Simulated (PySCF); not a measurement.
Calculation: PBE-D3(BJ)/def2-TZVP // TPSS-D3(BJ)/def2-SVP run with PySCF. Gas-phase values, no solvent. One relaxed conformer stands for a flexible species; it need not be the lowest. 

Reference species: [Zn(NH2)(Cl)] (neutral, multiplicity 1).

| Quantity | Value |
|---|---|
| mean distance from the central atom to its bonded neighbours | 1.971 Å |
| charge on the central atom (Mulliken) | 0.43 e |

Changed species: [Zn(NH2)(OCH3)] (Y = OCH3; the reference has Y = Cl).

What does the change do to the mean distance from the central atom to its bonded neighbours and charge on the central atom (Mulliken)?

the mean distance from the central atom to its bonded neighbours decreases by 0.166 Å, to 1.805 Å; the charge on the central atom (Mulliken) decreases by 0.04 e, to 0.39 e.
